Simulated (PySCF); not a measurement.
An unknown gives this computed stick spectrum. Method used: TDDFT B3LYP/def2-SVPD, vertical, gas phase, core orbitals frozen in the response in PySCF 2.14.0, density-fitted response routines. Geometries: PBE0-D3(BJ)/def2-SVP, one conformer each.

| state | E (eV) | f | main configurations (H = HOMO, L = LUMO) |
| --- | --- | --- | --- |
| S1 | 5.62 | 0.0011 | H-1→L (99%) |
| S2 | 6.20 | 0.102 | H-2→L (73%), H→L (26%) |
| S3 | 6.34 | 0.355 | H→L (67%), H-2→L (26%) |
| S4 | 6.61 | 0.016 | H→L+1 (96%) |
| S5 | 7.13 | 0.026 | H-1→L+1 (94%) |
| S6 | 7.18 | 0.043 | H-3→L (94%) |
| S7 | 7.25 | 0.013 | H→L+2 (85%) |
| S8 | 7.40 | 0.0041 | H→L+3 (88%), H→L+2 (9%) |
| S9 | 7.64 | 0.0060 | H-4→L (57%), H-1→L+2 (31%) |
| S10 | 7.67 | 0.0072 | H-1→L+2 (44%), H-4→L (39%) |

Triplets computed (Tamm–Dancoff): 4.00, 5.15, 6.08, 6.54 eV.

Question: Which candidate is it? All have the formula C5H9BO2.
A. `B1OC[C@@H](C2CC2)O1`
B. `C[C@@H]1C/C1=C\B(O)O`
C. `C=C=CB(OC)OC`
D. `C1COB(C2CC2)O1`
E. `C=C[C@H]1CCOBO1`

Answer: B. Its S1 lies at 5.62 eV; the nearest of the others has S1 at 4.99 eV. S1 is HOMO-1→LUMO (99%). Löwdin shares by element: HOMO carbon 75% or more, boron 5% (atoms not listed hold the other 20%); LUMO carbon 55% or more, boron 13% (atoms not listed hold the other 32%). At the same level the other candidates give, for their lowest levels:
- `B1OC[C@@H](C2CC2)O1`: 7.21 eV (f 0.013); 7.38 eV (f 0.029); 7.66 eV (f 0.006); 7.73 eV (f 0.000); 7.75 eV (f 0.004); T1 6.63 eV; HOMO -7.88, LUMO 0.27 eV
- `C=C[C@H]1CCOBO1`: 6.74 eV (f 0.099); 6.96 eV (f 0.034); 7.09 eV (f 0.021); 7.20 eV (f 0.011); 7.46 eV (f 0.021); T1 4.42 eV; HOMO -7.65, LUMO -0.47 eV
- `C1COB(C2CC2)O1`: 6.87 eV (f 0.000); 7.35 eV (f 0.001); 7.55 eV (f 0.002); 7.58 eV (f 0.030); 7.66 eV (f 0.000); T1 6.74 eV; HOMO -7.73, LUMO 0.14 eV
- `C=C=CB(OC)OC`: 4.99 eV (f 0.000); 6.17 eV (f 0.013); 6.20 eV (f 0.201); 6.50 eV (f 0.124); 6.63 eV (f 0.015); T1 4.22 eV; HOMO -7.19, LUMO -0.81 eV

The values belong to the conformer `[CH3:1][C@@H:2]1[CH2:3]/[C:4]1=[CH:5]\[B:6]([OH:7])[OH:8]`: C4–C5–B6–O7 -177°, H–O7–B6–C5 180°, H–O8–B6–C5 0°.


Timing: 5 timed runs behind this (TDDFT B3LYP/def2-SVPD; inputs of 17 atoms) took 4.5 to 9 min of wall time each (median 8.1 min), on one thread of various Arm Neoverse processors. The hosts were shared with other jobs.
